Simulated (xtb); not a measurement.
xtb input (GFN2-xTB):

```bash
xtb mol.xyz --gfn 2 --ohess tight --chrg 1 --uhf 0
```
mol.xyz:
```
6

W      0.02611591     0.01729778    -0.00759140
H      0.71880623     1.36638938    -1.01877370
H     -0.65491196     1.19984011     1.11859571
H      0.97560849    -0.76683526     1.40784673
H     -1.71412268    -0.62490459    -0.39506248
H      0.70263289    -1.15876805    -1.11018686
```

Output:

```
           -------------------------------------------------
          |                Calculation Setup                |
           -------------------------------------------------

molecular fragmentation (1/2 indicates fragments):
111112
# atoms in fragment 1/2:     5     1
 fragment masses (1/2) :      187.87        1.01
CMA distance (Bohr)    :   3.322
constraining FC (au)   :  0.0500

           -------------------------------------------------
          |                 G F N 2 - x T B                 |
           -------------------------------------------------

        Reference                      10.1021/acs.jctc.8b01176
      * Hamiltonian:
        H0-scaling (s, p, d)           1.850000    2.230000    2.230000
        zeta-weighting                 0.500000
      * Dispersion:
        s8                             2.700000
        a1                             0.520000
        a2                             5.000000
        s9                             5.000000
      * Repulsion:
        kExp                           1.500000    1.000000
        rExp                           1.000000
      * Coulomb:
        alpha                          2.000000
        third order                    shell-resolved
        anisotropic                    true
        a3                             3.000000
        a5                             4.000000
        cn-shift                       1.200000
        cn-exp                         4.000000
        max-rad                        5.000000

          ...................................................
          :                      SETUP                      :
          :.................................................:
          :  # basis functions                  15          :
          :  # atomic orbitals                  14          :
          :  # shells                            8          :
          :  # electrons                        10          :
          :  max. iterations                   250          :
          :  Hamiltonian                  GFN2-xTB          :
          :  restarted?                      false          :
          :  GBSA solvation                  false          :
          :  PC potential                    false          :
          :  electronic temp.          300.0000000     K    :
          :  accuracy                    1.0000000          :
          :  -> integral cutoff          0.2500000E+02      :
          :  -> integral neglect         0.1000000E-07      :
          :  -> SCF convergence          0.1000000E-05 Eh   :
          :  -> wf. convergence          0.1000000E-03 e    :
          :  Broyden damping             0.4000000          :
          :  net charge                          1          :
          :  unpaired electrons                  0          :
          ...................................................

[...]
     6   1 H    0.949 --     1 W    0.853
 ---------------------------------------------------------------------------

Topologies differ in total number of bonds
Writing topology from bond orders to xtbtopo.mol

molecular dipole:
                 x           y           z       tot (Debye)
 q only:        0.017       0.011      -0.003
   full:        0.017       0.011      -0.003       0.052
molecular quadrupole (traceless):
                xx          xy          yy          xz          yz          zz
 q only:        1.020       1.438      -0.649       1.356      -2.353      -0.371
  q+dip:        1.074       1.518      -0.683       1.431      -2.482      -0.391
   full:        0.996       1.407      -0.634       1.326      -2.301      -0.363

           -------------------------------------------------
          |                Geometry Summary                 |
           -------------------------------------------------

      molecular mass/u    :      188.8814813
   center of mass at/Å    :        0.0089989       0.0056422      -0.0011157
  moments of inertia/u·Å² :        0.1131359E+02   0.1207604E+02   0.1207890E+02
rotational constants/cm⁻¹ :        0.1490034E+01   0.1395957E+01   0.1395626E+01

           -------------------------------------------------
          |               Frequency Printout                |
           -------------------------------------------------
 projected vibrational frequencies (cm⁻¹)
eigval :       -0.00    -0.00    -0.00    -0.00     0.00     0.00
eigval :      589.42   589.63   705.79   705.93   766.29  1140.76
eigval :     1141.39  1307.47  1333.97  1334.08  1484.41  1566.49
 reduced masses (amu)
   1:  9.91   2: 43.26   3: 61.58   4:140.19   5:155.28   6:129.70   7:  1.35   8:  1.35
   9:  5.09  10:  5.10  11:  4.32  12:  1.01  13:  1.01  14:  1.01  15:  1.45  16:  1.45
  17:  2.57  18:  1.01
 IR intensities (km·mol⁻¹)
   1:  0.25   2:  1.22   3:  1.76   4:  4.03   5:  4.46   6:  3.74   7: 77.51   8: 76.84
   9:457.78  10:456.51  11:426.34  12:  0.00  13:  0.00  14:  0.00  15:113.61  16:113.36
  17: 97.16  18:  0.00
 Raman intensities (Ä⁴*amu⁻¹)
   1:  0.00   2:  0.00   3:  0.00   4:  0.00   5:  0.00   6:  0.00   7:  0.00   8:  0.00
   9:  0.00  10:  0.00  11:  0.00  12:  0.00  13:  0.00  14:  0.00  15:  0.00  16:  0.00
  17:  0.00  18:  0.00
 output can be read by thermo (or use thermo option).
 writing <g98.out> molden fake output.
 recommended (thermochemical) frequency scaling factor: 1.0
           -------------------------------------------------
          |             Thermodynamic Functions             |
           -------------------------------------------------

d3h symmetry found (for desy threshold:  0.10E+00) used in thermo

          ...................................................
          :                      SETUP                      :
          :.................................................:
          :  # frequencies                          12      :
          :  # imaginary freq.                       0      :
          :  linear?                             false      :
          :  only rotor calc.                    false      :
          :  symmetry                              d3h      :
          :  rotational number                       6      :
          :  scaling factor                  1.0000000      :
          :  rotor cutoff                   50.0000000 cm⁻¹ :
          :  imag. cutoff                  -20.0000000 cm⁻¹ :
Note: The following floating-point exceptions are signalling: IEEE_DENORMAL
normal termination of xtb
          :.................................................:

    mode    ω/cm⁻¹     T·S(HO)/kcal·mol⁻¹    T·S(FR)/kcal·mol⁻¹   T·S(vib)
   ------------------------------------------------------------------------
   ------------------------------------------------------------------------

   temp. (K)  partition function   enthalpy   heat capacity  entropy
                                   cal/mol     cal/K/mol   cal/K/mol   J/K/mol
 298.15  VIB   1.25                  453.499      5.493      1.972
         ROT   517.                  888.752      2.981     15.398
         INT   649.                 1342.252      8.474     17.370
         TR   0.251E+28             1481.254      4.968     41.595
         TOT                        2823.5054    13.4419    58.9648   246.7087

       T/K    H(0)-H(T)+PV         H(T)/Eh          T*S/Eh         G(T)/Eh
   ------------------------------------------------------------------------
    298.15    0.449954E-02    0.333540E-01    0.280161E-01    0.533791E-02
   ------------------------------------------------------------------------

         :::::::::::::::::::::::::::::::::::::::::::::::::::::
         ::                  THERMODYNAMIC                  ::
         :::::::::::::::::::::::::::::::::::::::::::::::::::::
         :: total free energy          -4.790949739578 Eh   ::
         ::.................................................::
         :: total energy               -4.796287651044 Eh   ::
         :: zero point energy           0.028854450118 Eh   ::
         :: G(RRHO) w/o ZPVE           -0.023516538651 Eh   ::
         :: G(RRHO) contrib.            0.005337911466 Eh   ::
         :::::::::::::::::::::::::::::::::::::::::::::::::::::

optimized geometry written to: xtbopt.xyz

           -------------------------------------------------
          | TOTAL ENERGY               -4.796287651044 Eh   |
          | TOTAL ENTHALPY             -4.762933658587 Eh   |
          | TOTAL FREE ENERGY          -4.790949739578 Eh   |
          | GRADIENT NORM               0.000102359617 Eh/α |
          | HOMO-LUMO GAP               4.004988924745 eV   |
           -------------------------------------------------

------------------------------------------------------------------------
------------------------------------------------------------------------
 total:
 SCF:
 ANC optimizer:
 analytical hessian:
```
